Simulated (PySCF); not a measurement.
C5H10ClN.
Structure used (GFN2-xTB), in Å, numbered top down from 1:
```xyz
17
C5H10ClN angstrom
C     -0.906   -0.982    0.837
C     -0.761    0.505    0.496
N     -2.015    1.149    0.141
C      0.224    0.700   -0.670
C      1.611    0.300   -0.293
C      2.262   -0.697   -0.864
Cl     3.858   -1.160   -0.404
H     -1.284   -1.532   -0.024
H      0.056   -1.402    1.119
H     -1.599   -1.116    1.666
H     -0.374    1.035    1.375
H     -2.426    0.691   -0.667
H     -2.678    1.075    0.905
H      0.212    1.758   -0.939
H     -0.115    0.121   -1.530
H      2.072    0.865    0.506
H      1.856   -1.298   -1.663
```

The closed-shell SCF was solved with PySCF and density fitting under several settings on one GFN2-xTB geometry (grid level 2 and gas phase unless stated).

```csv
settings,basis functions,SCF cycles,E (Eh),HOMO (eV),LUMO (eV),dipole (D)
PBE0/pcSseg-1,176,14,-710.9743,-6.89,0.04,2.25
PBE0/def2-SVPD,227,14,-710.7255,-6.99,-0.09,2.14
OPBE/pcSseg-1,176,15,-711.2974,-5.37,-0.83,2.20
B97-2/6-31G,87,14,-711.3175,-6.20,0.35,2.52
wB97X-D/def2-SVPD,227,13,-711.0922,-8.88,1.72,2.17
"HSE06/MINI, IEF-PCM acetone, start guess atom",49,8,-706.7966,-6.85,-1.65,2.49
```

Problem. Estimate the row for these settings: KT3/MINI, grid level 1.

Solution. 
| settings | basis functions | SCF cycles | E (Eh) | HOMO (eV) | LUMO (eV) | dipole (D) |
| --- | --- | --- | --- | --- | --- | --- |
| KT3/MINI, grid level 1 | 49 | 10 | -714.1863 | -6.07 | -2.52 | 2.07 |

Problem. Over all rows, what range does the HOMO–LUMO gap span?

Solution. From 3.55 eV (KT3/MINI, grid level 1) to 10.60 eV (wB97X-D/def2-SVPD). The functional of the narrowest has no exact exchange, that of the widest range-separated exact exchange.

Problem. And the dipole moment?

Solution. From 2.07 D (KT3/MINI, grid level 1) to 2.52 D (B97-2/6-31G); the largest is 1.22 times the smallest, and the median is 2.20 D.

Problem. Compare two rows with the functional PBE0: PBE0/pcSseg-1 and PBE0/def2-SVPD. Which energy is lower, and by how much?

Solution. PBE0/pcSseg-1 (176 functions) lies 0.2488 Eh or 156 kcal/mol below PBE0/def2-SVPD (227 functions). The smaller set gives the lower energy; the two sets aren't nested, so the variational bound doesn't order them by size.

wB97X-D ran without the empirical dispersion term, which would shift the total energy alone. Cycle counts include a coarse-grid stage where the run had one. KT3 was designed for NMR shieldings or shifts; total energies of different functionals aren't comparable. The species at its GFN2-xTB geometry (one conformer only).

Cost: 7 timed runs behind this (inputs of 17 atoms) took 5.3 to 77 s of wall time each (median 24 s), on one thread of Arm Neoverse V1 or Intel Xeon at 2.7 GHz. For example: KT3/MINI NMR shielding, 5.3 s; HSE06/MINI NMR shielding, 8.7 s; PBE0/pcSseg-1 NMR shielding, 24 s; TDDFT PBE0/def2-SVPD, 38 s; OPBE/pcSseg-1 NMR shielding, 70 s. Each time covers all that its run computed. The hosts were shared with other jobs, which can slow a run.
